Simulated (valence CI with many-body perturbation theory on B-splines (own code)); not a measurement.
E1 line list for Og³⁶⁺

Method: relativistic CI+MBPT: four valence electrons over a frozen Dirac-Fock core [Xe] 4f14 5d10, radial functions for each j: 7 s, 7 p, 7 d, 7 f, 4 g, 2 h, with the one-electron correlation potential Σ1 (screened to all orders), the two-electron term Σ2, the three-electron term Σ3, Breit, model QED; selected single and double excitations, second order for the rest, scaled by the run's own slope (own B-spline code, finite nucleus).

No measured spectrum was set against this ion. As an estimate, large intervals hold to a few tenths of a per cent, small ones and those within an open d or f shell to about a per cent. The start configuration was taken from a lighter ion of the sequence.

Lines 101 to 150 of 540 in falling wavelength, among levels below 70.985 eV, chosen from the strongest by gf and those to the six lowest levels. Wavelengths and rates use the calculated energies. Electric multipoles are in the length gauge, E1 and E2 with the static RPA response of the core. Weak lines are less certain than strong ones. Lines between different terms over intervals too small for the method are left out, as are lines whose strength nearly cancels. Where a level lies close to another of its J and parity, the split of strength between their lines is uncertain. The highest levels of a list are the least certain.

Levels are named by their leading jj configuration (3d3/2^4 stands for four electrons in 3d with j = 3/2), which in mixed levels can hold well under half, so a name can repeat and another be missing. Letters in brackets count levels of one name in rising energy.

```
λ vac (Å)                       Upper                       Lower   A (s⁻¹)  S (a.u.)
    652.4  (5f5/2 5f7/2^2 6s) J=3 [e]   (5f5/2^2 5f7/2^2) J=4 [h]  4.05e+05  3.88e-04
    649.3  (5f5/2^2 5f7/2 6s) J=6 [c]     (5f5/2^3 5f7/2) J=5 [c]  1.10e+05  1.94e-04
    648.9            (5f7/2^3 6s) J=7     (5f5/2 5f7/2^3) J=8 [b]  3.94e+05  7.97e-04
    647.8  (5f5/2 5f7/2^2 6s) J=6 [b]   (5f5/2^2 5f7/2^2) J=5 [d]  7.54e+04  1.31e-04
    646.2  (5f5/2 5f7/2^2 6s) J=3 [a]   (5f5/2^2 5f7/2^2) J=4 [e]  1.19e+05  1.11e-04
    645.7  (5f5/2 5f7/2^2 6s) J=7 [c]   (5f5/2^2 5f7/2^2) J=6 [e]  3.77e+04  7.52e-05
    642.2  (5f5/2 5f7/2^2 6s) J=5 [a]   (5f5/2^2 5f7/2^2) J=4 [d]  5.54e+04  7.96e-05
    641.6            (5f7/2^3 6s) J=1     (5f5/2 5f7/2^3) J=2 [c]  1.89e+05  7.39e-05
    641.2            (5f7/2^3 6s) J=3     (5f5/2 5f7/2^3) J=3 [e]  2.17e+05  1.98e-04
    641.1      (5f5/2 5f7/2 6s^2) J=1  (5f5/2 5f7/2^2 6s) J=2 [a]  3.62e+05  1.41e-04
    638.0  (5f5/2 5f7/2^2 6s) J=7 [b]   (5f5/2^2 5f7/2^2) J=8 [c]  3.48e+05  6.69e-04
    637.9  (5f5/2^2 5f7/2 6s) J=3 [d]     (5f5/2^3 5f7/2) J=3 [c]  1.34e+05  1.20e-04
    637.2        (5f7/2^3 6s) J=5 [b]     (5f5/2 5f7/2^3) J=5 [d]  9.07e+04  1.27e-04
    633.9        (5f7/2^3 6s) J=2 [b]     (5f5/2 5f7/2^3) J=3 [e]  1.46e+05  9.19e-05
    630.5  (5f5/2 5f7/2^2 6s) J=6 [a]   (5f5/2^2 5f7/2^2) J=7 [b]  4.33e+04  6.96e-05
    625.3  (5f5/2^2 5f7/2 6s) J=4 [a]     (5f5/2^3 5f7/2) J=5 [b]  9.16e+04  9.95e-05
    621.2  (5f5/2 5f7/2^2 6s) J=2 [c]   (5f5/2^2 5f7/2^2) J=3 [e]  1.20e+05  7.12e-05
    620.1  (5f5/2 5f7/2^2 6s) J=5 [b]   (5f5/2^2 5f7/2^2) J=5 [d]  9.42e+04  1.22e-04
    619.7  (5f5/2 5f7/2^2 6s) J=5 [d]   (5f5/2^2 5f7/2^2) J=6 [e]  3.44e+05  4.44e-04
    610.8            (5f7/2^3 6s) J=8     (5f5/2 5f7/2^3) J=7 [b]  4.65e+04  8.89e-05
    610.0  (5f5/2 5f7/2^2 6s) J=3 [c]   (5f5/2^2 5f7/2^2) J=2 [e]  1.68e+05  1.31e-04
    609.9  (5f5/2 5f7/2^2 6s) J=1 [c]   (5f5/2^2 5f7/2^2) J=2 [e]  6.07e+05  2.04e-04
    609.4  (5f5/2 5f7/2^2 6s) J=6 [d]   (5f5/2^2 5f7/2^2) J=6 [e]  1.41e+05  2.04e-04
    607.7  (5f5/2 5f7/2^2 6s) J=5 [d]   (5f5/2^2 5f7/2^2) J=5 [e]  4.97e+04  6.06e-05
    607.7  (5f5/2^2 5f7/2 6s) J=5 [c]     (5f5/2^3 5f7/2) J=6 [b]  8.82e+04  1.07e-04
    604.7      (5f5/2 5f7/2 6s^2) J=5  (5f5/2^2 5f7/2 6s) J=4 [d]  6.22e+04  7.46e-05
    602.2        (5f7/2^3 6s) J=5 [a]     (5f5/2 5f7/2^3) J=5 [c]  2.94e+05  3.48e-04
    600.5  (5f5/2 5f7/2^2 6s) J=3 [a]   (5f5/2^2 5f7/2^2) J=4 [d]  1.42e+05  1.06e-04
    597.0  (5f5/2 5f7/2^2 6s) J=5 [b]   (5f5/2^2 5f7/2^2) J=5 [c]  5.86e+04  6.77e-05
    597.0  (5f5/2^2 5f7/2 6s) J=5 [d]     (5f5/2^3 5f7/2) J=5 [c]  1.32e+05  1.53e-04
    595.8  (5f5/2 5f7/2^2 6s) J=4 [d]   (5f5/2^2 5f7/2^2) J=4 [f]  1.54e+05  1.45e-04
    595.1  (5f5/2 5f7/2^2 6s) J=2 [d]   (5f5/2^2 5f7/2^2) J=2 [e]  1.73e+05  8.99e-05
    593.7  (5f5/2^2 5f7/2 6s) J=4 [b]     (5f5/2^3 5f7/2) J=4 [b]  1.27e+05  1.18e-04
    593.3      (5f5/2 5f7/2 6s^2) J=6  (5f5/2 5f7/2^2 6s) J=7 [a]  3.82e+04  5.11e-05
    590.3  (5f5/2 5f7/2^2 6s) J=3 [b]   (5f5/2^2 5f7/2^2) J=4 [e]  1.48e+05  1.05e-04
    588.2  (5f5/2 5f7/2^2 6s) J=3 [b]   (5f5/2^2 5f7/2^2) J=3 [c]  1.40e+05  9.82e-05
    587.7  (5f5/2 5f7/2^2 6s) J=3 [c]   (5f5/2^2 5f7/2^2) J=3 [e]  8.07e+04  5.66e-05
    587.2  (5f5/2 5f7/2^2 6s) J=4 [b]   (5f5/2^2 5f7/2^2) J=4 [d]  1.09e+05  9.79e-05
    583.3  (5f5/2 5f7/2^2 6s) J=6 [b]   (5f5/2^2 5f7/2^2) J=6 [c]  4.43e+04  5.64e-05
    581.8            (5f7/2^3 6s) J=1   (5f5/2^2 5f7/2^2) J=2 [g]  2.57e+05  7.48e-05
    581.7  (5f5/2 5f7/2^2 6s) J=5 [a]   (5f5/2^2 5f7/2^2) J=6 [b]  5.53e+04  5.91e-05
    580.3  (5f5/2^2 5f7/2 6s) J=4 [d]     (5f5/2^3 5f7/2) J=5 [c]  3.82e+05  3.32e-04
    576.6  (5f5/2^2 5f7/2 6s) J=4 [c]     (5f5/2^3 5f7/2) J=4 [b]  6.94e+04  5.91e-05
    576.1  (5f5/2 5f7/2^2 6s) J=4 [a]   (5f5/2^2 5f7/2^2) J=4 [c]  1.33e+05  1.13e-04
    575.6            (5f7/2^3 6s) J=6     (5f5/2 5f7/2^3) J=6 [c]  1.02e+05  1.24e-04
    574.0        (5f7/2^3 6s) J=5 [a]     (5f5/2 5f7/2^3) J=4 [b]  1.33e+05  1.37e-04
    573.9  (5f5/2 5f7/2^2 6s) J=2 [d]   (5f5/2^2 5f7/2^2) J=3 [e]  1.25e+05  5.82e-05
    571.7      (5f5/2 5f7/2^2 6s) J=9   (5f5/2^2 5f7/2^2) J=8 [c]  4.86e+05  8.52e-04
    570.0  (5f5/2 5f7/2^2 6s) J=5 [c]   (5f5/2^2 5f7/2^2) J=5 [c]  1.46e+05  1.47e-04
    569.7            (5f5/2^3 6s) J=4               (5f5/2^4) J=4  5.01e+04  4.11e-05
```

Run time: the run behind this took 4.1 min of wall time on one thread of Intel Xeon at 2.3 GHz. The host was shared, so the time is rough.
